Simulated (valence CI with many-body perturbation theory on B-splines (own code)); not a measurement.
Sensitivity of CI+MBPT for Sg³⁺

Calculated by relativistic CI+MBPT: three valence electrons over a frozen Dirac-Fock core [Rn] 5f14, radial functions for each j: 6 s, 6 p, 5 d, 5 f, 1 g, with the one-electron correlation potential Σ1 (screened to all orders), the two-electron term Σ2, the three-electron term Σ3, Breit, model QED; selected single and double excitations, second order for the rest, scaled by the run's own slope (own B-spline code, finite nucleus).

No measured spectrum was set against this ion. As an estimate, terms of the open shell hold to 2 to 4 % of their energy, and close levels can change places; different configurations can be misplaced against each other by 1,000 to 8,000 cm⁻¹. Only levels of the ground parity were solved; by the run's estimate the other parity begins above the list, which can be wrong where configurations are misplaced.

The reference run has the lowest level (6d3/2^3) J=3/2 and an ionisation energy of 35.4913 eV. Its largest variational space holds 4191 state functions.

Levels are named by their leading jj configuration (3d3/2^4 stands for four electrons in 3d with j = 3/2), which in mixed levels can hold well under half, so a name can repeat and another be missing. Letters in brackets count levels of one name in rising energy.

Changed runs:
A. screening of Σ1 on → off; core polarisation of operators on → off
B. correlating orbitals by l 3 3 3 3 1 → 4 4 3 0 0; Breit term on → off; QED terms on → off
C. hole-hole ladder in Σ2 on → off
D. Davidson iteration limit 60 → 1 (bad on purpose)

Excitation energies of the reference run in cm⁻¹, and shifts in cm⁻¹:

```
                     Level  Reference        A        B        C        D
        (6d3/2^2 7s) J=3/2       5098     -605     -479     -260     +2.9
        (6d3/2^2 7s) J=5/2       7201     -736     -420     -238     +8.8
     (6d3/2^2 6d5/2) J=5/2      10181    +1631     +182     -109     +1.4
     (6d3/2^2 6d5/2) J=3/2      12526    +1261     +140      +57     +2.8
     (6d3/2^2 6d5/2) J=1/2      13177     +910     +101     +122     +5.4
     (6d3/2^2 6d5/2) J=7/2      14669    +1707     +501      -45     +6.4
     (6d3/2^2 6d5/2) J=9/2      16532    +1734     +933      -36      +10
(6d3/2 6d5/2 7s) J=7/2 [a]      17283     +569     -366     -325     +7.9
(6d3/2 6d5/2 7s) J=5/2 [a]      19559     +473     -266     -171     +7.7
        (6d3/2 7s^2) J=3/2      19672     -558     -748     -178      +10
        (6d3/2^2 7s) J=1/2      19967     -149      -70      +32      +18
     (6d3/2 6d5/2^2) J=7/2      23902    +2398     +747      -36     +7.2
    Ionisation energy (eV)    35.4913  +0.3762  -0.0764  -0.0379  -0.0009
```

Run D: The Davidson iterations stopped at their limit.

Cost: 5 timed runs behind this (1 unconverged or failed) lasted 94 s to 1.9 min of wall time each (median 1.9 min), on one thread of Arm Neoverse N1. The hosts were shared with other jobs.
